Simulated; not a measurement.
Species: Fm. Configuration: [Xe] 4f14 5d10 5f12.5 6s1.5 6p6 7s2 (fractional occupations, a model configuration). All-electron calculation, scalar-relativistic Kohn-Sham, PBE, spin-polarised, spherical densities, point nucleus; open shells are filled with parallel spins first (spin-orbit coupling, left out, can overturn this in heavy ions). Program: a radial shooting solver on a logarithmic mesh with Libxc functionals.

Normalised radial functions P(r) = r R(r), r in bohr:

```
   r/bohr * 6s down (the largest magnitude, 1.06, reaches the edge; | marks zero)
 0.002728                             |   *
 0.003227                             |   *
 0.003817                             |   *
 0.004516                             |   *
 0.005385                             |   *
  0.00637                             |  *
 0.007535                             |  *
 0.008913                             | *
  0.01054                             |*
  0.01257                             *
  0.01487                            *|
  0.01759                           * |
  0.02081                         *   |
  0.02462                        *    |
  0.02936                        *    |
  0.03473                        *    |
  0.04108                         *   |
   0.0486                           * |
  0.05749                             |*
  0.06855                             |   *
  0.08109                             |      *
  0.09592                             |       *
   0.1135                             |     *
   0.1342                             | *
   0.1588                         *   |
   0.1893                    *        |
    0.224                  *          |
   0.2649                      *      |
   0.3134                             |*
   0.3708                             |        *
   0.4421                             |              *
    0.523                             |            *
   0.6186                             |    *
   0.7318                     *       |
   0.8657          *                  |
    1.032   *                         |
    1.221  *                          |
    1.445      *                      |
    1.709             *               |
    2.021                   *         |
     2.41                        *    |
    2.851                           * |
    3.373                            *|
     3.99                             *
     4.72                             *
    5.583                             *
    6.658                             *
    7.876                             *
    9.316                             *
    11.02                             *
    13.04                             *
    15.55                             *
    18.39                             *
    21.75                             *
```

6s down: eigenvalue -59.451 eV, 5 radial nodes at r = 0.0131, 0.0550, 0.142, 0.310, 0.661 bohr, <r> = 1.25 bohr, 90 % of the charge inside 1.79 bohr.

Cost: the run behind this took 0.47 s (wall time) on one thread (processor not recorded).
